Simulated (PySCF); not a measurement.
**Calculated NMR data**

In vacuum, no relativistic terms, rapidly exchanging positions averaged, one conformer. NMR shieldings at PBE0/pcSseg-1/GIAO; geometry from GFN2-xTB; PySCF 2.14.

δ = σ(ref) − σ, references computed at the same level: TMS for $^{1}$H (σref 31.72) and $^{13}$C (σref 186.93). Where no couplings were computed, multiplicities follow the n + 1 count of equivalent neighbours, and m marks all less simple cases (inequivalent or close neighbours, rings, F or P nearby). Acid and N–H amide carbonyl carbons lie up to 10 ppm further downfield in solution (hydrogen bonding). Shifts are as computed. Against solution values, carbons near 30 ppm lie about +3 ppm off and those near 130 ppm about +5 ppm; carbons on Cl a further +6 ppm. Of 1211 compounds with measured shifts, 218 miss one by over three times the rms of a fit or turn the order of signals round; such compounds aren't used in these exercises. Carbons bonded to Cl come out too deshielded. OH and NH positions are gas-phase values without hydrogen bonding to other molecules.

**1.** `O=C(/C(C)=C\C(C)C)Cl`, C7H11ClO. $^{1}$H NMR (400 MHz, computed): δ 6.67 (d, 1H), 3.37 (m, 1H), 2.19 (s, 3H), 1.04 (d, 6H). $^{13}$C{$^{1}$H} NMR (computed): δ 176.7 (C), 172.9 (CH), 133.8 (C), 33.9 (CH), 26.8 (CH3), 23.9 (CH3).

**2.** `C(/NC(C)=O)=C\C#N`, C5H6N2O. $^{1}$H NMR (400 MHz, computed): δ 7.86 (m, 1H), 6.54 (br, 1H), 4.57 (d, 1H), 2.05 (s, 3H). $^{13}$C{$^{1}$H} NMR (computed): δ 167.8, 148.5, 121.7, 80.6, 24.4.

**3.** `Cn1ccc(C=O)n1`, C5H6N2O. $^{1}$H NMR (400 MHz, computed): δ 10.22 (s, 1H), 7.31 (m, 1H), 7.07 (m, 1H), 4.04 (s, 3H). $^{13}$C{$^{1}$H} NMR (computed): δ 191.1, 157.6, 135.3, 113.6, 40.0.

Cost: 3 timed runs behind this (PBE0/pcSseg-1 NMR shielding; inputs of 14 to 20 atoms) took 16 to 42 s of wall time each, on one thread of Intel Xeon Platinum 8488C (where recorded). Some hosts were shared, so the times are rough.
